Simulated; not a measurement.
The numbers below are computed, except where a source is named.
Species: neutral strontium. Configuration: [Kr] 4f2 (not the ground configuration).

Level of theory: Dirac Kohn-Sham, PBE, spin-unpolarised, spherical densities, point nucleus; open shells fill j = l - 1/2 first (a radial shooting solver on a logarithmic mesh with Libxc functionals).

Energy parts (eV):
| part | energy |
|---|---|
| total | -86514.829 |
| kinetic | 89119.050 |
| electron-nucleus | -208482.136 |
| Hartree | 35702.305 |
| exchange-correlation | -2854.048 |

Orbitals (lengths in bohr, moments of r in powers of bohr; <r^-3> diverges for s and p1/2):
orbital,occ.,eigenvalue (eV),<r^4>,<r>,<r^-3>
1s1/2,2,-15939.27,0.00001103,0.03916,-
2s1/2,2,-2165.057,0.002120,0.1722,-
2p1/2,2,-1971.014,0.001435,0.1475,-
2p3/2,4,-1902.605,0.001574,0.1517,1712
3s1/2,2,-341.8281,0.1212,0.4918,-
3p1/2,2,-271.3669,0.1325,0.4913,-
3p3/2,4,-260.8780,0.1437,0.5017,265.4
3d3/2,4,-137.2474,0.1840,0.4960,36.24
3d5/2,6,-135.4168,0.1893,0.4997,34.85
4s1/2,2,-48.8563,6.627,1.352,-
4p1/2,2,-31.4637,11.62,1.528,-
4p3/2,4,-30.2819,12.61,1.560,30.00
4d3/2,0,-7.6146,110.8,2.503,1.667
4d5/2,0,-7.5336,113.9,2.520,1.599
4f5/2,2,-0.6213,24800,10.63,0.002272
4f7/2,0,-0.6212,24800,10.64,0.002271
5s1/2,0,-8.2028,361.9,3.689,-
5p1/2,0,-4.9887,951.3,4.656,-
5p3/2,0,-4.8610,1022,4.744,3.248

The highest occupied level is 4f5/2 at -0.621 eV. The configuration is held as typed, so some empty levels lie below it. The density falls to 0.001 e/bohr^3 at r = 3.39 bohr. Summed over all electrons, <r^2> = 280.8 bohr^2, which gives a Langevin (diamagnetic) susceptibility term of -222 x 10^-6 cm^3/mol.

Timing: the calculation behind this needed 0.16 s of wall time on one thread (processor not recorded).
